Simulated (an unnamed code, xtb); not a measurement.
# Two structures of CHLiPSb

We compare a, a singlet given by its coordinates, with b, a singlet given by its coordinates. Both are isolated molecules in the gas phase, relaxed with PBE0-D3(BJ)/def2-SVP.

a (Å):

```xyz
5

C     0.0867   -0.3690    2.0759
Li   -1.8369   -1.8433    1.4579
P    -1.3347    0.4781    1.6986
Sb    0.2594   -1.1961    0.1456
H     0.7646   -0.3209    2.9377
```

Close contacts (Å): C1–P3 1.70, C1–Sb4 2.11, Li2–P3 2.39, Li2–Sb4 2.56, P3–Sb4 2.78, C1–H5 1.10.

b (Å):

```yaml
atoms:
  - { symbol: C, position_ang: [0.0202, -1.1165, 1.5366] }
  - { symbol: Li, position_ang: [-1.7949, -0.9141, 2.5160] }
  - { symbol: P, position_ang: [-0.6757, -0.0468, 0.4098] }
  - { symbol: Sb, position_ang: [0.4689, -2.4729, 2.8283] }
  - { symbol: H, position_ang: [-0.1112, 1.1732, 0.9278] }
```

Close contacts (Å): C1–Li2 2.07, C1–P3 1.70, C1–Sb4 1.93, Li2–P3 2.54, Li2–Sb4 2.77, P3–H5 1.44.

Estimate E(b) − E(a) at the level CCSD(T)/def2-TZVPP.

Calculated at CCSD(T)/def2-TZVPP: E(b) − E(a) = +0.111 eV, so structure a lies lower.

The same difference at several levels:

```json
{"level": "PBE0-D3(BJ)/def2-SVP", "geometry": "PBE0-D3(BJ)/def2-SVP", "E(b) − E(a) (eV)": "+0.241", "departure from the last row (eV)": "+0.129", "job, with rough time for the two": "optimisation, 1.7 min"}
{"level": "HF/def2-TZVPP", "geometry": "PBE0-D3(BJ)/def2-SVP", "E(b) − E(a) (eV)": "+0.196", "departure from the last row (eV)": "+0.084", "job, with rough time for the two": "part of the CCSD(T) run"}
{"level": "MP2/def2-TZVPP", "geometry": "PBE0-D3(BJ)/def2-SVP", "E(b) − E(a) (eV)": "+0.002", "departure from the last row (eV)": "−0.110", "job, with rough time for the two": "part of the CCSD(T) run"}
{"level": "CCSD(T)/def2-TZVPP", "geometry": "PBE0-D3(BJ)/def2-SVP", "E(b) − E(a) (eV)": "+0.111", "departure from the last row (eV)": "", "job, with rough time for the two": "single point, 4.8 min"}
```

MP2/def2-TZVPP finds them nearly level. The largest departure from CCSD(T)/def2-TZVPP is that of PBE0-D3(BJ)/def2-SVP, 0.129 eV. Levels run at GFN2-xTB geometries aren't shown.

With harmonic frequencies from PBE0-D3(BJ)/def2-SVP (ideal gas, rigid rotor, one conformer each, 298.15 K, 1 atm): on the last row, ΔE + ΔZPE = +0.039, ΔH = +0.045, ΔG = +0.034 eV.

The T1 diagnostic of structures a and b is large, so the coupled-cluster value is less sure. The correlated steps freeze 10 core orbitals; the filled d shell of Sb is correlated; the last core shell of Li is correlated, in a basis made for valence electrons. Atoms past krypton carry core potentials in the def2 sets and no spin–orbit term is included. Codes used: unnamed code; the last row on 1 thread of Arm Neoverse N1 on a shared host.

Run times: on one thread of Arm Neoverse N1. The machines were shared, and the unnamed code was a development build.
